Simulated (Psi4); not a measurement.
OSn, charge -1, doublet, geometry from GFN2-xTB (such geometries of metal compounds can be far from the true shape) (a state made from the parent by changing its charge; the spin is typed, not shown lowest) (core potentials on Sn) (a gas-phase anion, which may not be bound at this level); B3LYP/def2-SVP in Psi4.

A correct input:

The Psi4 input:
```
memory 2 GB

molecule mol {
-1 2
Sn   -0.000000   -0.000000   -0.266800
O     0.000000    0.000000    1.667501
}

set {
  basis def2-svp
  reference uks
}

energy('b3lyp')
print_variables()
```

It converges to -289.51927 Eh.

Edit:
```diff
   reference uks
+  docc [30, 1]
 }
```

Question: Predict the outcome of the edited job.

Answer: docc doesn't fit the electrons and irreps. The program stops before any SCF cycle: `Fatal Error: Input DOCC array has the wrong dimensions`.

Edit:
```diff
 -1 2
-Sn   -0.000000   -0.000000   -0.266800
-O     0.000000    0.000000    1.667501
+Sn   -0.00000000   -0.00000000   -0.26680008
+O     0,00000000    0.00000000    1.66750052
 }
```

Question: Predict the outcome of the edited job.

Answer: A coordinate of atom 2 has a decimal comma. The program stops before any SCF cycle: `qcelemental.exceptions.MoleculeFormatError: Unprocessable Molecule remnants under [psi4, xyz, xyz+, psi4+]:`.

Edit:
```diff
+symmetry d2h
 }
```

Question: Predict the outcome of the edited job.

Answer: A point group was forced that the molecule lacks. The program stops before any SCF cycle: `Fatal Error: User specified point group (D2h) is not a subgroup of the highest`.

Edit:
```diff
   reference uks
+  maxiter 2
 }
```

Question: What does the program do after this edit?

Answer: maxiter is too small. The run doesn't converge: `Could not converge SCF iterations in 2 iterations.`.
